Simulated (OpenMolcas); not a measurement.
A run on Pa4+ with 7 ligands (chloride) in pentagonal bipyramidal coordination (D5h) at 2.73 Å. A charge of +0.429 e stands 2.6 Å behind each ligand. Ligand basis ANO-RCC-VDZP.

```yaml
Program: OpenMolcas
Method: "SS-CASPT2, IPEA 0.25 Eh, imaginary shift 0.1 Eh (closed shells correlated: 6s 6p and the ligand valence shells)"
Basis: ANO-RCC-VTZP [9s8p6d4f2g1h]
Scalar_Hamiltonian: DKH2, point nucleus
Active_space: 1 electron in 7 orbitals (5f)
State_averaging: 2S+1 = 2 odd, 7 roots
Spin-orbit_coupling: state interaction with AMFI integrals over the reference wave functions
```

246 basis functions. Blocks (2S+1, parity, CSFs, roots kept): 2, odd, 7, 7.

How long do the CASPT2 steps take on 1 thread of Arm Neoverse V1, with other jobs on the host?

About 11 min of wall time, without the integral step.
